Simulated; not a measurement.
Intended: BCl3, charge -1, doublet, at a GFN2-xTB geometry (a state made from the parent by changing its charge; the spin is typed, not shown lowest) (a gas-phase anion, which may not be bound at this level), B3LYP/6-31G.

Input for the program:
Input:
```yaml
crystal:
  periodic: [false, false, false]
  atoms:
    - {symbol: B, position_ang: [0.00409589, 0.01392452, 0.00870572]}
    - {symbol: Cl, position_ang: [1.75461390, -0.24874663, -0.43087965]}
    - {symbol: Cl, position_ang: [-0.68171649, -0.74958120, 1.51644082]}
    - {symbol: Cl, position_ang: [-1.07410209, 0.99423238, -1.08812167]}
basis:
  gaussian:
    orbitals: 6-31G
hamiltonian:
  xc: b33lyp
total_charge: -1
magnetization: {spin_polarized: true, initial_magnetization: 1}
```

It wrote (shortened):

```
Error: YAML parse error: error: line 12 column 7: hamiltonian.xc: unknown variant `b33lyp`, expected one of `lda`, `lda-pw`, `pw92`, `pbe`, `pbesol`, `rpbe`, `revpbe`, `blyp`, `pbe0`, `revpbe0`, `b3lyp`, `b3lyp5`, `hse06`, `wpbeh`, `hiss`, `lc_wpbe`, `cam_b3lyp`, `hf`, `r2scan`, `r2scanh`, `r2scan0`, `r2scan50`
  --> <input>:12:7
   |
10 |     orbitals: 6-31G
11 | hamiltonian:
12 |   xc: b33lyp
   |       ^ hamiltonian.xc: unknown variant `b33lyp`, expected one of `lda`, `lda-pw`, `pw92`, `pbe`, `pbesol`, `rpbe`, `revpbe`, `blyp`, `pbe0`, `revpbe0`, `b3lyp`, `b3lyp5`, `hse06`, `wpbeh`, `hiss`, `lc_wpbe`, `cam_b3lyp`, `hf`, `r2scan`, `r2scanh`, `r2scan0`, `r2scan50`
13 | total_charge: -1
14 | magnetization: {spin_polarized: true, initial_magnetization: 1}
   |
```

### Question
Find the mistake and give the fix.

### Answer
The functional is misspelt as b33lyp. The program stops before any SCF cycle: `Error: YAML parse error: error: line 12 column 7: hamiltonian.xc: unknown variant 'b33lyp', expected one of 'lda', 'lda-pw', 'pw92', 'pbe', 'pbesol', 'rpbe', 'revpbe', 'blyp', 'pbe0', 'revpbe0', 'b3lyp', 'b3lyp5', 'hse06', 'wpbeh', 'hiss', 'lc_wpbe', 'cam_b3ly`. Mend: type b3lyp.
Input:
```diff
 hamiltonian:
-  xc: b33lyp
+  xc: b3lyp
 total_charge: -1
```
The mended run converges to -1405.49859 Eh.
